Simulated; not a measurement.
Ideal-gas functions of CH$_{5}$AsOS, SMILES `O[AsH]CS` at 298.15 K and 1 bar, from a frequency run at PBE0-D4/def2-TZVP.

Molar mass 140.04 g/mol, point group C1 (symmetry number 1), electronic degeneracy 1, moments of inertia 69.709, 267.648, 301.819 u Å². Harmonic wavenumbers (cm⁻¹, unscaled): 68, 162, 180, 221, 269, 559, 671, 676, 741, 791, 811, 930, 1066, 1133, 1180, 1412, 2169, 2699, 3079, 3152, 3883.

Use S(trans) = R[1.5 ln M + 2.5 ln T − 1.1517]; rotational temperatures θ = 24.2544 K / I; S(rot) = R[ln(√π/σ · √(T³/θAθBθC)) + 1.5]; for each mode x = 1.438777 ν̃/T, S = R[x/(eˣ − 1) − ln(1 − e⁻ˣ)] and H = RT x/(eˣ − 1); 1 cm⁻¹ = 0.0119627 kJ/mol; R = 8.31446 J/(mol·K).

By hand: the entropy, in J/(mol·K).

Translation 170.5. Rotation: θ = 0.3479, 0.0906, 0.0804 K, giving 113.1. Vibration, mode by mode: 17.62, 10.57, 9.74, 8.16, 6.71, 2.20, 1.43, 1.41, 1.09, 0.90, 0.83, 0.52, 0.30, 0.23, 0.19, 0.07, 0.00, 0.00, 0.00, 0.00, 0.00, in all 62.0. Electronic 0.0. Sum 345.6 J/(mol·K).

By hand: H − E and G − E in kJ/mol, counted from the electronic energy.

Zero-point energy ½ × 25852 × 0.0119627 = 154.6; thermal vibration 10.0; translation, rotation and pV give 4 RT = 9.9. H − E = 174.5 kJ/mol, and G − E = 174.5 − 298.15 × 345.6/1000 = 71.5 kJ/mol.

Vibration gives 18 % of the entropy, 17.6 J/(mol·K) of it from the mode under 150 cm⁻¹: soft modes count most, and the harmonic formula is weakest for them. The sum counts one conformer and one mirror image; others add a mixing term.

Wall times of runs on this molecule (9 atoms): PBE0-D4/def2-TZVP relaxation, 47 s; PBE0-D4/def2-TZVP vibrational analysis, 2.4 min. They ran on 4 threads (processor not recorded). The program was a development build.
